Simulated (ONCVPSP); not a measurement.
**Cutoff test, aluminium, ONCV**

aluminium (Al), optimised norm-conserving Vanderbilt (ONCV), made with ONCVPSP 4.0.1 (PBE, scalar-relativistic). Core [He], reference 2s2 2p6 3s2 3p1. Waves: 2s+3s: rc 1.25 bohr, ncon 4, nbas 8, qcut 8.7 1/bohr, 3 projectors, debl 0.7 Ha; 2p+3p: rc 1.25 bohr, ncon 3, nbas 6, qcut 12.2 1/bohr, 2 projectors; d scattering state at 0.2 Ha: rc 1.20 bohr, ncon 4, nbas 8, qcut 9 1/bohr, 2 projectors, debl 0.8 Ha. Local part: polynomial inside 0.75 bohr (lpopt 5, dvloc0 6 Ha). Core correction: Teter function, fcfact 3.5, rcfact 1.35.

Task: For each optimised wave give the share of its norm inside rc, the residual kinetic energy above qcut (Ha) and the cutoffs (Ha) for errors of 10, 1, 0.1 and 0.01 mHa per electron.

Result:

```tsv
wave	norm inside rc	residual KE	10 mHa	1 mHa	0.1 mHa	0.01 mHa
2s	0.971	3.7e-06	19.8	26.1	31.4	35.7
3s	0.060	1.9e-07	13.4	19.7	25.1	29.4
s projector 3	0.045	3.0e-07	12.8	19.1	24.4	28.7
2p	0.959	7.1e-07	46.2	55.5	62.7	68.5
3p	0.028	2.7e-07	33.7	46.9	57.0	64.8
d projector 1	0.012	3.5e-06	4.9	14.8	25.8	35.8
d projector 2	0.058	2.3e-05	13.3	24.7	35.0	44.6
```

The occupied waves need 55 Ha and 63 Ha for 1 and 0.1 mHa. 1 of 4 tests not solved or not reliable.

Cost: the ONCVPSP run behind this took 3.1 s of wall time on one thread (processor not recorded).
